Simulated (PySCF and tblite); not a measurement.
Results of a calculation; reference values are marked as such.
mesitaldehyde, C₁₀H₁₂O, numbered as in [CH3:1][c:2]1[cH:3][c:4]([CH3:5])[c:6]([CH:7]=[O:8])[c:9]([CH3:10])[cH:11]1. Conformer-averaged GIAO shifts at 298.15 K against TMS at the same level, unscaled (PySCF, tblite), from 2 protocols:

A: shieldings KT2/pcSseg-1 (IEF-PCM, chloroform); weights B3LYP-D3(BJ)/def2-SVP (IEF-PCM, chloroform) // GFN2-xTB; 1 conformer.
B: shieldings PBE0/pcSseg-1 (IEF-PCM, chloroform); weights PBE0-D3(BJ)/pcSseg-1 (IEF-PCM, chloroform) // GFN2-xTB; 1 conformer.

```
signal  measured (ppm)      A      B
    H1            2.32   2.48   2.55
H3/H11             6.9   7.08   7.39
H5/H10            2.58   2.80   2.86
    H7           10.57  10.82  10.92
    C1            21.5   24.6   24.6
    C2           143.8  142.3  154.1
C3/C11           130.5  126.7  136.1
 C4/C9           141.5  140.0  151.9
C5/C10            20.5   24.9   25.0
    C6             130  122.5  131.4
    C7             193  184.0  200.0
```

Measured: Stadelmann, Balmer, Riniker, Ebert, PCCP 2022; solvent: CDCl3.

Question: Which protocol comes closest to experiment?

Answer: For ¹³C protocol A has the smallest mean absolute error, though another scatters less about its mean error. For ¹H protocol A has the smallest mean absolute error.
| nucleus | ppm | A | B |
| --- | --- | --- | --- |
| ¹³C | mean absolute error | 4.4 | 6.0 |
| ¹³C | scatter about the mean error | 4.6 | 3.2 |
| ¹H | mean absolute error | 0.20 | 0.34 |
| ¹H | scatter about the mean error | 0.03 | 0.10 |

For scale, the study of Cc1cc(C)c(C=O)c(C)c1 took 38 s on 1 thread of AMD EPYC 9R45 96-Core (shared host) (rough), launched as `OMP_NUM_THREADS=1 python ens_run.py task.json out`.
